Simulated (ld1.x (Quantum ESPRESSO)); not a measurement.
## Pseudopotential generation for Md: PAW, PBE, scalar-relativistic.

mendelevium (Md), PAW, made with ld1.x (Quantum ESPRESSO) 7.5 (PBE, scalar-relativistic). Core [Xe] 4f14 5d10, reference 5f13 6s2 6p6 6d0 7s2 7p0. Waves: 6s (bound): rcut 1.55, rcutus 1.75 bohr; 7s (bound): rcut 1.55, rcutus 1.75 bohr; 6p (bound): rcut 2.25, rcutus 2.60 bohr; 7p (bound, empty): rcut 2.25, rcutus 2.60 bohr; 6d (bound, empty): rcut 2.80, rcutus 3.35 bohr; 6d channel at 2.65 Ry: rcut 2.80, rcutus 3.35 bohr; 5f (bound): rcut 1.20, rcutus 1.35 bohr; 5f channel at 0.15 Ry: rcut 1.20, rcutus 1.35 bohr. Local part: all-electron potential smoothed inside 2.40 bohr (lloc = -2). Core correction: a·sin(br)/r model core, default radius (core density twice the valence density). Augmentation charge: PSQ, inside the norm-conserving radii.

All-electron outer shells of the reference configuration (PBE, scalar-relativistic, ld1.x):

```csv
shell,level (eV),outermost node (bohr),outermost maximum (bohr)
5p,-292.17,0.35,0.60
5d,-141.50,0.37,0.67
6s,-62.01,0.65,1.12
6p,-25.26,0.75,1.38
5f,-5.39,0.36,0.81
7s,-4.09,1.47,3.15
7p,-0.81,1.97,5.07
6d,-0.37,0.89,2.48
```

(1) Does the generator finish with these settings?

Answers

(1) No. ld1.x (Quantum ESPRESSO) 7.5 stopped with "new_paw_hamiltonian: negative rho": the spherical valence density built from the smooth waves and the augmentation charge turned negative at some radius.

The run behind this lasted 1 s of wall time on one thread (processor not recorded).
